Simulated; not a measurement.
Results of a calculation; reference values are marked as such.
All-electron atom: neutral livermorium in [Rn] 5f14 6d10 7p4 7d2 (a chosen configuration; the ground configuration is not known). Code: a radial shooting solver on a logarithmic mesh with Libxc functionals. Model: scalar-relativistic Kohn-Sham, PBE, spin-polarised, spherical densities, point nucleus; open shells are filled with parallel spins first (spin-orbit coupling, left out, can overturn this in heavy ions).

Local quantities along the radius. ELF = 1/(1 + alpha^2) is the electron localisation function; alpha = (tau - tau_W)/tau_unif compares the Pauli kinetic energy density with that of the uniform gas (summed over spins). tau is taken from the large components.

```
   r/bohr * ELF (the largest magnitude, 1, reaches the edge; | marks zero)
0.0008483 |                                                      *
 0.001197 |                                                      *
 0.001675 |                                                      *
 0.002343 |                                                      *
 0.003279 |                                                      *
 0.004625 |                                                    *
 0.006472 |                                             *
 0.009057 |                           *
  0.01267 |                 *
  0.01774 |                           *
  0.02502 |                                        *
  0.03501 |                                    *
  0.04899 |                   *
  0.06855 |                            *
  0.09669 |                                    *
   0.1353 |                  *
   0.1893 |                                 *
   0.2649 |                               *
   0.3708 |                 *
    0.523 |                                   *
   0.7318 |                       *
    1.024 |                              *
    1.433 |                          *
    2.021 |              *
    2.829 |                       *
    3.958 |              *
    5.539 |       *
    7.751 |   *
    10.93 |*
     15.3 *
```

On this mesh the ELF has minima near r = 0.013, 0.049, 0.14, 0.37, 0.73, 2.0 bohr, which separate the shells, and maxima near 0.030 (0.75), 0.097 (0.67), 0.22 (0.70), 0.52 (0.65), 1.2 (0.59), 2.8 (0.43).

Timing: the run behind this needed 0.5 s (wall time) on one thread of Intel Xeon Platinum 8488C. The host was shared, so the time is rough.
